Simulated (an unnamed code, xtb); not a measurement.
# Two structures of CH3CuOS

Structure a is a singlet given by its coordinates and structure b is a singlet given by its coordinates. Both are isolated molecules in the gas phase, relaxed with B3LYP-D3(BJ)/def2-SVP.

a (Å):

```xyz
7

C     0.5070   -0.7826    0.1077
Cu   -1.0138    1.7082    0.1287
O    -0.1482    0.0949    0.6474
S    -1.9999    3.5290   -0.4104
H     0.8912   -1.6353    0.7029
H     0.7397   -0.7626   -0.9769
H    -1.6483    3.4381   -1.7179
```

Close contacts (Å): C1–O3 1.22, Cu2–O3 1.90, Cu2–S4 2.14, C1–H5 1.11, C1–H6 1.11, S4–H7 1.36.

b (Å):

```yaml
atoms:
  - { symbol: C, position_ang: [-3.7058, -0.1780, 0.0596] }
  - { symbol: Cu, position_ang: [-1.8050, -0.1474, 1.0407] }
  - { symbol: O, position_ang: [-3.6416, -0.7183, 1.1869] }
  - { symbol: S, position_ang: [0.2520, 0.4245, 0.9206] }
  - { symbol: H, position_ang: [0.0428, 1.6265, 1.5136] }
  - { symbol: H, position_ang: [-4.0475, 0.8722, -0.0591] }
  - { symbol: H, position_ang: [-3.5960, -0.7716, -0.8727] }
```

Close contacts (Å): C1–Cu2 2.14, C1–O3 1.25, Cu2–O3 1.93, Cu2–S4 2.14, C1–H6 1.11, C1–H7 1.11, S4–H5 1.36.

Energies in hartree; the thermal terms are from B3LYP-D3(BJ)/def2-SVP harmonic frequencies (ideal gas, rigid rotor, one conformer each, 298.15 K, 1 atm) and include the zero-point energy:

|  | a | b |
| --- | --- | --- |
| E, CCSD(T)/def2-TZVP | −2152.244402 | −2152.240864 |
| zero-point energy | 0.037552 | 0.037587 |
| H(298 K) − E | 0.045384 | 0.045023 |
| G(298 K) − E | 0.006210 | 0.006785 |

Question: Work out ΔE, ΔE₀, ΔH and ΔG for a → b in kJ/mol (1 Eh = 2625.50 kJ/mol) and the equilibrium ratio [b]/[a].

Answer: 1. ΔE = −2152.240864 − (−2152.244402) = +0.003538 Eh = +9.29 kJ/mol.
2. ΔE₀ = ΔE + ΔZPE = +0.003538 + (+0.000035) Eh = +9.38 kJ/mol.
3. ΔH = ΔE + (−0.000361) Eh = +8.34 kJ/mol.
4. ΔG = ΔE + (+0.000575) Eh = +10.80 kJ/mol, so ΔS = (ΔH − ΔG)/T = −8.2 J/(mol K).
5. kT = 0.9442 mEh, so K = [b]/[a] = exp(−ΔG/kT) = exp(−4.36) ≈ 0.013.

Structure a is favoured at this temperature. An error of 4 kJ/mol in ΔG would change K by a factor of 5. GFN2-xTB, HF/STO-3G, MP2/def2-TZVP gave ΔE the other sign. Large T1 diagnostics make the coupled-cluster value less sure. Mirror images and further conformers aren't counted.

Other levels gave ΔE = −9.2 (GFN2-xTB); −184.2 (HF/STO-3G, GFN2-xTB geometries); +8.4 (r2SCAN-D4/def2-SVP, GFN2-xTB geometries); +12.3 (B3LYP-D3(BJ)/def2-SVP); +55.9 (HF/def2-TZVP); −2.1 (MP2/def2-TZVP) kJ/mol. The correlated steps freeze 12 core orbitals; the last core shell of Cu is correlated, in a basis made for valence electrons. Programs: unnamed code, xtb 6.7.1.

Wall times with 7 atoms in the input: unnamed code (10 runs), 0.91 to 44 s each. They ran on 2 threads of Intel Xeon 6975P-C (Granite Rapids). The hosts were shared with other jobs. The unnamed code was a development build.
